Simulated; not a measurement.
The numbers below are computed, except where a source is named.
Neutral strontium, configuration [Kr] 5s2.

Level of theory: Dirac Kohn-Sham, BLYP, spin-unpolarised, spherical densities, finite nucleus; Fermi nuclear charge, rms radius 4.224 fm (a radial shooting solver on a logarithmic mesh with Libxc functionals).

Energy parts (eV):
total: -86538.986
kinetic: 89145.811
electron-nucleus: -208819.599
Hartree: 36007.282
exchange-correlation: -2872.479

Orbitals (lengths in bohr, moments of r in powers of bohr; r(90%) holds 90 % of the orbital's charge):
orbital  occ.  eigenvalue (eV)  r(90%)  small-component weight
1s1/2       2        -15933.83  0.0701                1.91e-02
2s1/2       2        -2156.978   0.267                3.83e-03
2p1/2       2        -1963.277   0.241                3.83e-03
2p3/2       4        -1894.822   0.247                3.73e-03
3s1/2       2        -333.1227   0.730                9.68e-04
3p1/2       2        -262.8027   0.747                9.15e-04
3p3/2       4        -252.3055   0.763                8.87e-04
3d3/2       4        -128.7982   0.805                7.71e-04
3d5/2       6        -126.9665   0.811                7.63e-04
4s1/2       2         -40.6171    1.99                1.83e-04
4p1/2       2         -23.3318    2.33                1.43e-04
4p3/2       4         -22.1634    2.38                1.37e-04
4d3/2       0          -1.1505    6.16                3.52e-05
4d5/2       0          -1.1048    6.26                3.43e-05
5s1/2       2          -3.3755    6.43                2.00e-05
5p1/2       0          -1.1585    9.23                1.01e-05
5p3/2       0          -1.0972    9.45                9.73e-06

The highest occupied level is 5s1/2 at -3.376 eV. For comparison, the ionisation energy in NIST's Atomic Spectra Database is 5.695 eV (measured). In exact Kohn-Sham theory the highest level is minus the ionisation energy, but local and semilocal functionals leave it too shallow, through self-interaction and a potential that decays too fast; potentials with the right tail come closer. Summed over all electrons, <r^2> = 69.37 bohr^2, which gives a Langevin (diamagnetic) susceptibility term of -54.9 x 10^-6 cm^3/mol. The electron density at the nucleus is 6.1e+04 e/bohr^3.

The run behind this took 0.14 s (wall time) on one thread (processor not recorded).
